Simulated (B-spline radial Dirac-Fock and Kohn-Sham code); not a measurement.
## Scattering functions of Po²³⁺

System: polonium as Po²³⁺, 1s2 2s2 2p6 3s2 3p6 3d10 4s2 4p6 4d10 4f14 5s1.

Calculated with a radial atomic solver, using Dirac-Fock orbitals of the configuration average with a finite nucleus. f₀ is the Fourier transform of the spherical electron density, S the Waller-Hartree incoherent function, and s = sin θ/λ. The electron scattering factor follows from the Mott-Bethe formula f_e = 0.023934 Å⁻¹·(Z − f₀)/s².

| s (Å⁻¹) | f₀ | S | f_e (Å) |
| --- | --- | --- | --- |
| 0 | 61.000 | 0.000 | – |
| 0.05 | 60.869 | 0.108 | 221.452 |
| 0.1 | 60.477 | 0.428 | 56.300 |
| 0.15 | 59.833 | 0.945 | 25.707 |
| 0.2 | 58.952 | 1.635 | 14.988 |
| 0.25 | 57.849 | 2.472 | 10.014 |
| 0.3 | 56.549 | 3.426 | 7.300 |
| 0.35 | 55.074 | 4.468 | 5.651 |
| 0.4 | 53.453 | 5.570 | 4.569 |
| 0.45 | 51.713 | 6.711 | 3.816 |
| 0.5 | 49.881 | 7.873 | 3.266 |
| 0.6 | 46.051 | 10.211 | 2.523 |
| 0.7 | 42.164 | 12.518 | 2.043 |
| 0.8 | 38.382 | 14.760 | 1.706 |
| 0.9 | 34.828 | 16.916 | 1.453 |
| 1 | 31.580 | 18.971 | 1.255 |
| 1.1 | 28.681 | 20.917 | 1.094 |
| 1.2 | 26.144 | 22.756 | 0.962 |
| 1.4 | 22.102 | 26.144 | 0.756 |
| 1.6 | 19.223 | 29.222 | 0.606 |
| 1.8 | 17.191 | 32.050 | 0.494 |
| 2 | 15.707 | 34.640 | 0.409 |
| 2.5 | 13.051 | 39.986 | 0.272 |
| 3 | 10.805 | 43.831 | 0.195 |
| 3.5 | 8.815 | 46.627 | 0.147 |
| 4 | 7.257 | 48.777 | 0.115 |
| 5 | 5.441 | 51.926 | 0.075 |
| 6 | 4.574 | 54.100 | 0.053 |

f₀ starts at the number of electrons, 61, and has fallen to half at s ≈ 1.04 Å⁻¹. The sum of ⟨r²⟩ over the electrons is 7.149 bohr². For an ion f_e diverges as s goes to zero, because of the net charge.
